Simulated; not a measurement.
Values are calculated unless marked as measured or tabulated.
Q: These are the eigenvalues of the occupied orbitals of an atom or ion with whole-number occupations (hartree). Code: a radial shooting solver on a logarithmic mesh with Libxc functionals. Model: scalar-relativistic Kohn-Sham, SCAN, spin-polarised, spherical densities, finite nucleus; meta-GGA in the generalised Kohn-Sham scheme; Fermi nuclear charge, rms radius of each element as measured or else 0.836 A^(1/3) + 0.57 fm.

orbital  eigenvalue
1s up     -5358.534
1s down   -5358.522
2s up     -1128.983
2s down   -1128.851
2p up     -929.7196
2p down   -929.5794
3s up     -374.9671
3s down   -374.8717
3p up     -320.0618
3p down   -319.9530
3d up     -279.3205
3d down   -279.1543
4s up     -170.4851
4s down   -169.9247
4p up     -150.7353
4p down   -150.1939
4d up     -134.4675
4d down   -133.9289

Which element is it, and in what charge state? The configuration may be excited. Open shells, if any, are filled with parallel spins first.

A: Z = 100, fermium, charge +57: Fm57+ in [Kr] 4d7. The list shows which subshells hold electrons but not how many an open one holds; the 1s level, -5358.5 hartree, gives Z - s = 103.5 by -(Z - s)^2/2, which with screening and relativity narrows Z to a few neighbours, and the depths of the outer levels then fix element, charge and occupations together.

The run behind this took 0.2 s on one thread (processor not recorded).
